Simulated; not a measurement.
Species: neutral curium. Configuration: [Rn] 5f8 6d1 7s1 (not the ground configuration). Method: Dirac Kohn-Sham, BLYP, spin-unpolarised, spherical densities, point nucleus; open shells are shared between the two j in proportion to 2j + 1; computed with a radial shooting solver on a logarithmic mesh with Libxc functionals.

Normalised radial functions P(r) = r R(r) (large component), r in bohr:

```
   r/bohr * 6p1/2, o 6p3/2, + 6d3/2 (the largest magnitude, 0.906, reaches the edge; | marks zero, & curves that meet)
 0.000621                             &
 0.000862                             &
 0.001197                             &
 0.001661                             &*
 0.002306                             &*
 0.003201                             &*
 0.004444                             +o*
 0.006169                             +o*
 0.008564                             + o*
  0.01189                             + o *
   0.0165                             +  o *
  0.02291                             |+  o*
   0.0318                             |+  *o
  0.04415                             |*+o
  0.06129                         *  o|  +
  0.08508                      * o    |  +
   0.1181                       o*    | +
   0.1639                            +o   *
   0.2276                         +   |       o *
   0.3159                          +  |  *  o
   0.4386                *     o      |  +
   0.6137                o*           |      +
    0.852                             o  +     *
    1.183                       +     |                   o      *
    1.642                +            |                         &
    2.279             +               |             *   o
    3.164              +              |   *   o
    4.392                  +          |*o
    6.097                      +      &
    8.464                         +   &
    11.75                           + &
    16.31                             &
```

6p1/2: eigenvalue -31.510 eV, 4 radial nodes at r = 0.0486, 0.144, 0.334, 0.749 bohr, <r> = 1.53 bohr, 90 % of the charge inside 2.21 bohr. 6p3/2: eigenvalue -20.204 eV, 4 radial nodes at r = 0.0591, 0.165, 0.377, 0.846 bohr, <r> = 1.80 bohr, 90 % of the charge inside 2.63 bohr. 6d3/2: eigenvalue -1.128 eV, 3 radial nodes at r = 0.143, 0.380, 0.966 bohr, <r> = 3.73 bohr, 90 % of the charge inside 6.33 bohr.

The run behind this took 0.35 s on one thread (processor not recorded).
